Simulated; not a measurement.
Reactions of BClFH4NSi (`NB(F)[SiH2]Cl`).

Calculated with an electronic-structure code (gas phase, PBE0-D4/def2-TZVP geometries, no zero-point term in ΔE). CCSD(T)/CBS is the MP2 limit (def2-TZVPP, def2-QZVPP) plus CCSD(T) − MP2 in def2-TZVPP, frozen cores. This one scheme is used for every species. Each species was taken in one conformer, which may not be the lowest.

(1) Order these by ΔE at CCSD(T)/CBS, lowest first. (An estimate is asked.)
A. `NB(F)[SiH2]Cl` + `FCCCl` → `FCC[SiH2]Cl` + `NB(F)Cl`
B. `NB(F)[SiH2]Cl` + `C=C[SiH2]O` → `NB(O)F` + `C=C[SiH2][SiH2]Cl`
C. `NB(F)[SiH2]Cl` + `CO[SiH](F)S` → `CO[SiH](F)S[SiH2]Cl` + `NBF`
D. `NB(F)[SiH2]Cl` + SiH₄ → `NB(F)[SiH3]` + `[SiH3]Cl`

Largest T1 diagnostic: 0.013, for `NB(F)[SiH3]`.

## Answers

(1) A (-38.2 kcal/mol), C (-21.1 kcal/mol), B (-8.3 kcal/mol), D (+1.7 kcal/mol).

Wall times of runs on species here: PBE0-D4/def2-TZVP vibrational analysis (9 runs), 9 s to 4 min each. They ran on 2 to 4 threads of various Arm Neoverse and Intel Xeon processors (where recorded). Some shared hosts; development build.
